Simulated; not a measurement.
Input:
A basis named .json is the Basis Set Exchange file of that set.

Input:
```yaml
crystal:
  periodic: [false, false, false]
  atoms:
    - {symbol: Ge, position_ang: [-0.35886685, -0.09731363, -0.31839064]}
    - {symbol: C, position_ang: [-0.87076108, -1.11875160, 1.28126638]}
    - {symbol: C, position_ang: [-0.26393696, 1.82161799, 0.13088542]}
    - {symbol: C, position_ang: [-1.69420801, -0.34970276, -1.74685329]}
    - {symbol: C, position_ang: [1.39668773, -0.72106253, -0.96560861]}
    - {symbol: H, position_ang: [-1.83625724, -0.78274439, 1.66180548]}
    - {symbol: H, position_ang: [-0.94208145, -2.18284799, 1.05250426]}
    - {symbol: H, position_ang: [-0.11665214, -0.97643315, 2.05545382]}
    - {symbol: H, position_ang: [0.12738410, 2.39922293, -0.70791393]}
    - {symbol: H, position_ang: [-1.25644660, 2.20312309, 0.37453299]}
    - {symbol: H, position_ang: [0.37961677, 1.97375016, 0.99742597]}
    - {symbol: H, position_ang: [-2.67634276, -0.00725077, -1.41814880]}
    - {symbol: H, position_ang: [-1.77084159, -1.40386178, -2.01659982]}
    - {symbol: H, position_ang: [-1.41490770, 0.21332124, -2.63852280]}
    - {symbol: H, position_ang: [1.30580389, -1.72258051, -1.38845288]}
    - {symbol: H, position_ang: [2.11539519, -0.76821780, -0.14718299]}
    - {symbol: H, position_ang: [1.78331987, -0.05867673, -1.74167038]}
    - {symbol: O, position_ang: [2.41362960, 0.53045437, 2.20827499]}
    - {symbol: H, position_ang: [2.51588642, 1.21683285, 2.87591768]}
    - {symbol: H, position_ang: [2.55413520, 0.97415710, 1.36501220]}
basis:
  gaussian:
    orbitals: aug-cc-pVQZ
    fitting: {mean_field: def2-universal-jkfit, correlation: aug-cc-pVQZ-RIFIT.json}
magnetization: {spin_polarized: false}
correlation: {method: mp2, electrons: outside_noble_gas}
```

**Question.** Predict the final energy.

**Answer.** -2311.21917 Eh (RI-MP2/aug-cc-pVQZ). The basis has 1137 functions.
